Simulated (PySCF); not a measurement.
Cl2Ni, triplet, geometry from GFN2-xTB (such geometries of metal compounds can be far from the true shape).

PySCF was given this input:
```python
from pyscf import gto, scf, dft

mol = gto.M(
    atom='''
Ni    0.000000    0.000000    0.000000
Cl    0.000000    0.000000    1.934826
Cl   -0.000000   -0.000000   -1.934826
''',
    basis='def2-sv(p)',
    charge=0,
    spin=2,
    verbose=4,
)

mf = dft.UKS(mol)
mf.xc = 'blyp'
mf.disp = 'd3bj'
mf.kernel()
```

### Question
Estimate the dipole moment that BLYP-D3BJ/def2-SV(P) (PySCF) returns for this input.

### Answer
0.00 D

### Question
What is the computed nuclear repulsion energy (BLYP-D3BJ/def2-SV(P))?

### Answer
299.8941 Eh

### Question
Give the total energy at the level BLYP-D3BJ/def2-SV(P).

### Answer
-2428.3766 Eh

### Question
Predict the <S^2> from BLYP-D3BJ/def2-SV(P).

### Answer
2.003

### Question
Predict the Mulliken (on the basis functions themselves) charges in atom order from BLYP-D3BJ/def2-SV(P).

### Answer
Ni1 0.34, Cl2 -0.17, Cl3 -0.17

These values belong to the state on which the SCF converged, which isn't shown to be the lowest.
